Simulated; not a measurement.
An input meant for [Au(OH)4]- (AuO₄H₄⁻) (charge -1, singlet).

```yaml
crystal:
  periodic: [false, false, false]
  atoms:
    - {symbol: Au, position_ang: [-0.000040, 0.000022, -0.000919]}
    - {symbol: O, position_ang: [4.272566, 0.953400, -0.088814]}
    - {symbol: H, position_ang: [5.197808, -0.951754, -0.119810]}
    - {symbol: O, position_ang: [-0.952605, 4.273466, 0.045031]}
    - {symbol: H, position_ang: [0.952298, 5.199031, 0.008533]}
    - {symbol: O, position_ang: [-4.272637, -0.953368, 0.087410]}
    - {symbol: H, position_ang: [-5.197715, 0.951833, 0.124823]}
    - {symbol: O, position_ang: [0.952563, -4.273405, -0.047739]}
    - {symbol: H, position_ang: [-0.952260, -5.199180, -0.008493]}
basis:
  gaussian: {orbitals: def2-TZVPD}
total_charge: -1
hamiltonian: {xc: {name: B3LYP5}}
output: {forces: true}
```

```sh
$ dft run in.yaml --threads 4 --pin off --events-out ev --progress --plain --max-ram 3916MiB
```

Shortened log:

```
Functional definition: B3LYP5
1340 factors; their error is unknown
mean field evaluation 1: about -11838.5757 eV, gradient 1.4e2 eV
mean field evaluation 2: about -10849.8908 eV, gradient 4.0e2 eV
mean field evaluation 4: about -11579.0759 eV, gradient 2.2e2 eV
mean field evaluation 8: about -11843.6850 eV, gradient 1.4e2 eV
mean field evaluation 16: about -11915.4795 eV, gradient 1.9e0 eV
mean field evaluation 32: about -11915.7103 eV, gradient 4.8e-2 eV
mean field evaluation 64: about -11915.6759 eV, gradient 1.9e0 eV
mean field evaluation 96: about -11915.7021 eV, gradient 4.5e-1 eV
mean field evaluation 128: about -11914.6859 eV, gradient 4.5e0 eV
mean field -11915.71058086 eV, -437.8942870879 hartree, gradient 4.5e-6 eV, S^2 0.000000; 10 other end points of the search recorded, 0 dependent functions left out
reference -11915.71106085 eV, -437.8943047272 hartree; 28, 28 occupied and 211, 211 virtual orbitals, 1340 factors
Total energy: -11915.71106085 eV, -437.8943047272 hartree
Atom 0 at    -0.000040     0.000022    -0.000919 Å, force    -0.000000     0.000002    -0.000010 eV/Å
Atom 1 at     4.272566     0.953400    -0.088814 Å, force     1.183832    -2.794929    -0.041676 eV/Å
Atom 2 at     5.197808    -0.951754    -0.119810 Å, force    -1.371643     2.764617     0.045608 eV/Å
Atom 3 at    -0.952605     4.273466     0.045031 Å, force     2.796915     1.178911    -0.054630 eV/Å
Atom 4 at     0.952298     5.199031     0.008533 Å, force    -2.766727    -1.368303     0.052876 eV/Å
Atom 5 at    -4.272637    -0.953368     0.087410 Å, force    -1.183430     2.794668     0.051014 eV/Å
Atom 6 at    -5.197715     0.951833     0.124823 Å, force     1.371238    -2.764354    -0.054981 eV/Å
Atom 7 at     0.952563    -4.273405    -0.047739 Å, force    -2.796483    -1.179070     0.058675 eV/Å
Atom 8 at    -0.952260    -5.199180    -0.008493 Å, force     2.766297     1.368458    -0.056876 eV/Å
Dipole moment:     0.000054     0.000012     0.000761 e Å
```

In this input the geometry is stretched to more than twice its size. The calculation finished and met its thresholds. The result belongs to that input, not to the species as meant.

In the def2 sets Au takes a core potential; there is no spin–orbit coupling.

Timing: the calculation behind this (9 atoms in its input) took 15 s of wall time on 4 threads of AMD EPYC 9R45. The host was shared, and the program was a development build.
